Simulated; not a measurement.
Kinetic energies: the exact non-interacting value of the Kohn-Sham orbitals and orbital-free approximations, in hartree. Species: H 1s1; Fr+ [Rn]; Cd [Kr] 4d10 5s2; Mn [Ar] 3d5 4s2; S+ [Ne] 3s2 3p3. All-electron calculation, non-relativistic Kohn-Sham, exchange-only LDA, spin-polarised, spherical densities, point nucleus. Program: a radial shooting solver on a logarithmic mesh with Libxc functionals. Every spin shell is full or empty, so the densities are truly spherical. Functionals are evaluated on that one density, not self-consistently.

functional             H      Fr+       Cd       Mn       S+
exact           0.457079  22461.1  5457.82  1146.58  395.195
Thomas-Fermi     0.41512    21455   5165.6   1070.5   366.44
von Weizsacker   0.45708   7724.7   2296.4   603.67   239.94
TF + vW          0.87220    29180   7462.0   1674.1   606.38
TF + vW/5        0.50654    23000   5624.9   1191.2   414.42
LC94             0.46394    22469   5461.6   1146.2   395.84
revAPBEK         0.46745    22503   5474.6   1150.5   397.76
LKT              0.73794    25923   6519.8   1437.4   516.06
DePristo-Kress   0.46579    22419   5453.0   1145.3   395.44
Ernzerhof        0.48257    22358   5436.2   1142.6   395.56

Time and hardware: 5 timed runs behind this took 0.18 to 0.63 s of wall time each (median 0.4 s), on one thread (processor not recorded).
